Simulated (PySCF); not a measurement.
# Unknown compound

The spectra below were simulated for a compound C5H9FO.

1H NMR (500 MHz, computed): δ 1.24 (s, 9H).

13C{1H} NMR (computed): δ 178.1 (C), 42.6 (C), 28.7 (CH3, 3C).

[PySCF 2.14.0 with density-fitted response routines: PBE0-D3(BJ)/def2-TZVP structure; GIAO B97-2/pcSseg-2 shieldings; relativity neglected; fast rotation and ring inversion assumed for equivalent nuclei; one conformer; in vacuum]

Chemical shifts δ = σref − σ; TMS for 1H (σ = 31.64 ppm) and 13C (σ = 185.38 ppm), all at this level.

Question: Propose a structure and justify it.

Answer: 
Rings plus π bonds: 1 (no ring in the answer). 3 carbon signals for 5 carbons: some carbons are equivalent by symmetry or fast rotation. Carbon types of the structure: 2 × C, 3 × CH3, which accounts for all hydrogens. δC 178.1: carbonyl carbon. δC 42.6: quaternary sp3 carbon α to a carbonyl; the adjacent C=O deshields it moderately. δC 28.7: methyl carbon; saturated and bonded to C and H only. δH 1.24: hydrogen on a methyl carbon.

Structure: `CC(C)(C)C(=O)F`.

The data come from this structure; uniqueness wasn't tested.

Splittings by 19F in the carbon and heteronuclear signals aren't shown, as no couplings were computed. Shifts are as computed. Against solution values, carbons near 30 ppm lie about +3 ppm off and those near 130 ppm about +7 ppm. Of 1211 compounds with measured shifts, 218 miss one by over three times the rms of a fit or turn the order of signals round; such compounds aren't used in these exercises.

The B97-2/pcSseg-2 NMR shielding run behind this (16 atoms in its input) needed 47 s on one thread of AMD EPYC 9R45, with a peak memory of 1.8 GiB. The host was shared, so the time is rough.
